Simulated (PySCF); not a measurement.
## Electron correlation in Po⁷⁰⁺ (polonium, charge +70)

[Ne] 3s2 3p2, high-spin 3P determinant. All numbers are calculated (PySCF 2.14, no relativity, point nucleus, in an even-tempered Gaussian basis (16 s from 22 bohr⁻², ratio 2.5; 10 p from 29 bohr⁻², ratio 2.5; 4 d from 110 bohr⁻², ratio 2.7; 4 f from 160 bohr⁻², ratio 2.7)). Frozen: 1s2; 12 electrons correlated; the 17 highest virtual orbitals of each spin left out.

```tsv
level	correlation energy (mhartree)
CCSD	-567.99
(T)	-1.18
CCSD(T)	-569.17
```

Diagnostics: T1 = 0.00060, D1 = 0.0026, largest double amplitude 0.081.

Problem. Is a single reference adequate?

Solution. Mostly. T1 lies below 0.03, but a double amplitude of this size points to a near-degeneracy that CCSD handles and MP2 describes poorly.

At this charge a non-relativistic calculation is a model, useful for the Z dependence of the correlation energy.

Spin-orbit coupling is strong in this species, so the high-spin LS determinant is a model state.
